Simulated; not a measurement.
Relaxations of different proposals for one formula. H5OSi2, drawn as [SiH2]O[SiH3]. Multiplicity 2 throughout.

Start A:

```xyz
8

Si     1.5796    -0.0930     0.0000
O      0.1691    -0.8928     0.0000
Si    -1.2288    -0.0711     0.0000
H      2.8366    -0.8319     0.0000
H      1.5909     1.3629     0.0000
H     -2.4889     0.6696     0.0000
H     -1.9690    -1.3304     0.0000
H     -0.4895     1.1867     0.0000
```
Charge 0, spin multiplicity 2.

The numbers are results of PBE0/def2-TZVP, unrestricted, not measurements.

|  | start | first stationary point | final structure | point group; torsions Si1-O2-Si3-H6, H4-Si1-O2-Si3 (°) | ΔE (kcal/mol) |
|---|---|---|---|---|---|
| A | flat 2D drawing taken as the geometry | saddle of order 2 (Cs; mode on H; against the end: O–Si 1.62/1.70 against 1.64 Å; sorted bond angles differing by up to 69°, perhaps another electronic state) | same bonds | C1; -169, 173 | 0.0 |
| B | reference geometry (rough xTB geometry) | minimum | same bonds | C1; -171, 53 | 0.0 |
| C | torsions set: Si1-O2-Si3-H6 = 90 deg, H4-Si1-O2-Si3 = 90 deg | minimum | same bonds | C1; 71, 52 | 0.0 |
| D | torsions set: Si1-O2-Si3-H6 = 180 deg, H4-Si1-O2-Si3 = 180 deg | minimum | same bonds | C1; 172, -173 | 0.0 |
| E | torsions set: Si1-O2-Si3-H6 = 60 deg, H4-Si1-O2-Si3 = 90 deg | minimum | same bonds | C1; 70, 52 | 0.0 |
| F | torsions set: Si1-O2-Si3-H6 = -60 deg, H4-Si1-O2-Si3 = -60 deg | minimum | same bonds | C1; -170, 52 | 0.0 |
| G | torsions set: Si1-O2-Si3-H6 = 60 deg, H4-Si1-O2-Si3 = 180 deg | minimum | same bonds | C1; 51, -173 | 0.0 |

A symmetric start tends to keep its symmetry and may stop on a saddle point; such points were followed down their imaginary modes. ΔE is the electronic energy of the final structure above the lowest one found. Bonds are judged by distance (1.2 times the sum of covalent radii, 1.32 for bridging hydrogen, 1.5 where pieces are held stiffly; atoms across a flat four-ring of two O, N, S or halogen bridges, and doubly bridged s-block atoms, are not joined). A few starts can't show that the lowest structure is among them.
